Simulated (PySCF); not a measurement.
C2H4O2, charge -1, doublet, geometry from GFN2-xTB (a state made from the parent by changing its charge; the spin is typed, not shown lowest); HF/cc-pVDZ in PySCF.

This input is right and runs as meant.

Here is a job for PySCF.
```python
from pyscf import gto, scf

mol = gto.Mole()
mol.atom = '''
    C    -1.35694313   -0.34695005   -0.01470161
    O    -0.11621097   -0.92096213   -0.20521993
    C     1.01595326    0.07657087   -0.15725667
    O     0.77579441    1.25696160    0.28556146
    H    -1.96902920   -0.39407010   -0.93383438
    H    -1.90675889   -0.86419747    0.79042516
    H    -1.21390419    0.70871758    0.26674643
    H     1.85896390   -0.51617084    0.26568012
'''
mol.basis = 'cc-pvdz'
mol.charge = -1
mol.spin = 1
mol.verbose = 4
mol.build()

mf = scf.UHF(mol)
mf.kernel()
mf.analyze()
```

It converges to -227.70782 Eh.

Edit:
```diff
 mol.atom = '''
-    C    -1.35694313   -0.34695005   -0.01470161
-    O    -0.11621097   -0.92096213   -0.20521993
-    C     1.01595326    0.07657087   -0.15725667
-    O     0.77579441    1.25696160    0.28556146
-    H    -1.96902920   -0.39407010   -0.93383438
-    H    -1.90675889   -0.86419747    0.79042516
-    H    -1.21390419    0.70871758    0.26674643
-    H     1.85896390   -0.51617084    0.26568012
+C    -2.56425088   -0.65564057   -0.02778202
+O    -0.21960691   -1.74036620   -0.38780946
+C     1.91987342    0.14469797   -0.29717204
+O     1.46603896    2.37531317    0.53963295
+H    -3.72092592   -0.74468456   -1.76469122
+H    -3.60325209   -1.63309654    1.49368707
+H    -2.29394646    1.33928213    0.50407770
+H     3.51293265   -0.97542152    0.50206266
 '''
```

Problem. What happens when this is run?

Solution. Coordinates in bohr were typed where the program reads ångström. The run doesn't converge: `SCF not converged.`.

Edit:
```diff
 mol.charge = -1
-mol.spin = 1
+mol.spin = 3
 mol.build()
```

Problem. What happens when this is run?

Solution. The spin was typed as 3, another state of the same parity. The run ends without an error, but with the wrong result: -227.45661 Eh against -227.70782 Eh for the correct input (157.6 kcal/mol). Signs: electrons (alpha, beta) 18, 15 in place of 17, 16; <S^2> 3.79 in place of 0.76.

Edit:
```diff
 mf = scf.UHF(mol)
-mf.kernel()
-mf.analyze()
+mf.kernel
+print('E =', mf.e_tot)
```

Problem. What does the program do after this edit?

Solution. mf.kernel was named but not called. No SCF is run; the script ends without an error and prints an energy of 0.
